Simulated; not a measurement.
The mean radii <r> (bohr) of the occupied orbitals of an atom or ion are listed with their occupations. All-electron calculation, Dirac Kohn-Sham, XLYP, spin-unpolarised, spherical densities, point nucleus. Program: a radial shooting solver on a logarithmic mesh with Libxc functionals.

orbital      occ.      <r>
1s1/2           2  0.01408
2s1/2           2  0.05841
2p1/2           2  0.04745
2p3/2           4  0.05741
3s1/2           2   0.1520
3p1/2           2   0.1430
3p3/2           4   0.1610
3d3/2           4   0.1390
3d5/2           6   0.1443
4s1/2           2   0.3314
4p1/2           2   0.3302
4p3/2           4   0.3663
4d3/2           4   0.3642
4d5/2           6   0.3752
4f5/2           6   0.3674
4f7/2           8   0.3729
5s1/2           2   0.6961
5p1/2           2   0.7264
5p3/2           4   0.8044
5d3/2         3.6   0.9063
5d5/2         5.4   0.9339
6s1/2           2    1.505
6p1/2           2    1.661
6p3/2           4    1.851
5f5/2    0.428571    1.406
5f7/2    0.571429    1.432

Name the element and its charge. Open shells, if any, are shared by 2j + 1.

Answer. Z = 90, thorium, charge +4: Th4+ in [Xe] 4f14 5d9 6s2 6p6 5f1. The 1s radius gives Z: for a bare nucleus <r> = (2 gamma + 1)/(2Z) with gamma = sqrt(1 - (Z/c)^2), 0.01393 bohr for Z = 90, and screening makes it slightly larger (0.01408 here). The occupations add up to 86, and the charge is Z minus that.

Timing: the run behind this took 0.29 s of wall time on one thread (processor not recorded).
